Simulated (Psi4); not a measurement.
Intended: F₂In, charge +1, singlet, geometry from GFN2-xTB (such geometries of metal compounds can be far from the true shape) (core potentials on In), BLYP/def2-SV(P) in Psi4 1.11.

The Psi4 input:
```
memory 2 GB

molecule mol {
1 1
  In    0.000000    0.000000    0.000000
  F     0.000000    0.000000    2.027818
  F    -0.000000   -0.000000   -2.027818
}

set basis def2-sv(p)
set reference rks
set docc [34, 1]

energy('blyp')
print_variables()
```

It wrote (shortened):

```
   => Loading Basis Set <=

    Name: DEF2-SV(P)
    Role: ORBITAL
    Keyword: BASIS

    !!!  WARNING: ECP capability is in beta. Please check occupations closely.  !!!

Traceback (most recent call last):
  File "psi4", line 375, in <module>
  File "<string>", line 25, in <module>
  File "site-packages/psi4/driver/driver.py", line 533, in energy
  File "site-packages/psi4/driver/procrouting/proc.py", line 2760, in run_scf
  File "site-packages/psi4/driver/procrouting/proc.py", line 1939, in scf_helper
  File "site-packages/psi4/driver/procrouting/proc.py", line 1438, in scf_wavefunction_factory

RuntimeError:
Fatal Error: Input DOCC array has the wrong dimensions
The most recent 5 function calls were:

psi::PsiException::PsiException(std::__cxx11::basic_string<char, std::char_traits<char>, std::allocator<char> >, char const*, int)

Printing out the relevant lines from the Psithon --> Python processed input file:
    ""","mol")
    core.IO.set_default_namespace("mol")
    core.set_global_option("BASIS", "def2-sv(p)")
    core.set_global_option("REFERENCE", "rks")
    core.set_global_option("DOCC", [34, 1])
--> energy('blyp')
    print_variables()

!----------------------------------------------------------------------------------!
!                                                                                  !
! Fatal Error: Input DOCC array has the wrong dimensions                           !
! The most recent 5 function calls were:                                           !
! psi::PsiException::PsiException(std::__cxx11::basic_string<char,                 !
!     std::char_traits<char>, std::allocator<char> >, char const*, int)            !
!                                                                                  !
!----------------------------------------------------------------------------------!
```

Find the mistake and give the fix.

docc doesn't fit the electrons and irreps. The program stops before any SCF cycle: `Fatal Error: Input DOCC array has the wrong dimensions`. Mend: drop docc.
```diff
 set reference rks
-set docc [34, 1]
```
The mended run converges to -389.29333 Eh.
